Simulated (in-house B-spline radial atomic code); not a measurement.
**Np⁸⁴⁺: [He] 2s2 2p5**

Level of theory: Dirac-Hartree-Fock, average of configuration, Fermi nucleus of rms radius 5.74355 fm; calculated with an all-electron radial atomic-structure program (B-spline basis).

Effective charges: Z_r = [3n² - l(l+1)]/(2<r>) from the radius, Z_e = n√(-2ε) from the energy, and Slater's rules. Values are occupation-weighted means over j. An effective charge above Z reflects the relativistic contraction of the inner shells.

```csv
shell,electrons,ε (eV),<r> (bohr),Z_r,Z_e,Slater
1s,2,-128950,0.01342,111.79,97.35,92.70
2s,2,-31216,0.05461,109.86,95.80,89.20
2p,5,-27782,0.05063,98.75,90.38,89.20
```

The least bound orbital is 2p3/2 at -26380 eV, while the most diffuse is 2s1/2 (<r> = 0.05461 bohr against 0.05391 bohr): energy order and size order differ.

Spin-orbit splittings of the orbital energies (j = l + 1/2 above j = l - 1/2 when positive): 2p 4215 eV.

For the 1s electron the small component carries 13.1 % of the norm, the zero-frequency Breit interaction raises the level by 473.9 eV, self-energy by 366.5 eV, and vacuum polarisation lowers it by 92.9 eV.

The density falls to 0.001 bohr⁻³ at 0.2494 bohr; Σ<r²> = 0.023548 bohr² gives, by the non-relativistic formula and without the paramagnetism of open shells, a Langevin diamagnetic susceptibility of -0.01865×10⁻⁶ cm³/mol.

A run of the calculation behind this took 0.41 s (wall time) on one thread (processor not recorded).
